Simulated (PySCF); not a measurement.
F2In, charge +1, singlet, geometry from GFN2-xTB (such geometries of metal compounds can be far from the true shape) (all electrons, no relativity); CAMB3LYP/STO-3G run with PySCF.

A correct input:

Here is a job for PySCF.
```python
from pyscf import gto, scf, dft

mol = gto.Mole()
mol.atom = '''
    In    0.000000    0.000000    0.000000
    F     0.000000    0.000000    2.027818
    F    -0.000000   -0.000000   -2.027818
'''
mol.basis = 'sto-3g'
mol.charge = 1
mol.spin = 0
mol.verbose = 3
mol.build()

mf = dft.RKS(mol)
mf.xc = 'camb3lyp'
mf.kernel()
mf.analyze()
```

It converges to -5881.52498 Eh.

Edit:
```diff
 mol.atom = '''
-    In    0.000000    0.000000    0.000000
-    F     0.000000    0.000000    2.027818
-    F    -0.000000   -0.000000   -2.027818
+In    0.00000000    0.00000000    0.00000000
+F     0.00000000    0.00000000    3.83202001
+F    -0.00000000   -0.00000000   -3.83202001
 '''
```

What does the program do after this edit?

Coordinates in bohr were typed where the program reads ångström. The run ends without an error, but with the wrong result: -5881.08551 Eh against -5881.52498 Eh for the correct input (275.8 kcal/mol). Signs: nuclear repulsion 127.39 Eh in place of 240.73 Eh.

Edit:
```diff
 mf.xc = 'camb3lyp'
+mf.max_cycle = 3
 mf.kernel()
```

What does the program do after this edit?

max_cycle is too small for the SCF. The run doesn't converge: `SCF not converged.`.

Edit:
```diff
 mf.xc = 'camb3lyp'
+mf.grids.level = 0
 mf.kernel()
```

What happens when this is run?

grids.level = 0 is too coarse. The run ends without an error, but with the wrong result: -5881.55629 Eh against -5881.52498 Eh for the correct input (-19.65 kcal/mol). Signs: electrons on the grid 66.018 in place of 66.000.
